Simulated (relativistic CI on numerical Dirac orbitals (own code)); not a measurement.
A reference radial Dirac CI calculation of Rf23+ gave the lowest total energy -38404.60575 Ha in 37 SCF steps, from this input:

```
atom Rf  Z=104  charge=23  electrons=81
nucleus A=267  rms_radius_fm=5.9532
hamiltonian dirac-coulomb  breit=on  qed=on  c_scale=1
orbitals kli  potential=per-configuration
slater_scale 1
correlation none
mixing on
grid step=0.0125 r_max=10.8
scf mixing=0.4 start=green max_iterations=150 tolerance=2e-08 node_fill=0.05
configurations
  [Xe] 4f14 5d10 5f 6s2
  [Xe] 4f14 5d10 5f3
  [Xe] 4f14 5d10 5f2 6s
end
```

One setting was then changed (and the iteration limit cut to 97), and the output read:

```
SCF 1: [Xe] 4f14 5d10 5f 6s2
 iter      energy (Ha)   residual   last orbital (Ha)
      1s not found; potential halved back
error: SCF of 1s2 2s2 2p6 3s2 3p6 3d10 4s2 4p6 4d10 4f14 5s2 5p6 5d10 5f 6s2 stopped: an orbital could not be found
end: not converged
```

Which setting was changed?
A. grid step
B. speed of light
C. end of the grid
D. configuration list

B. The speed of light × 0.05. This setting is bad on purpose; its numbers may not be properties of the ion.
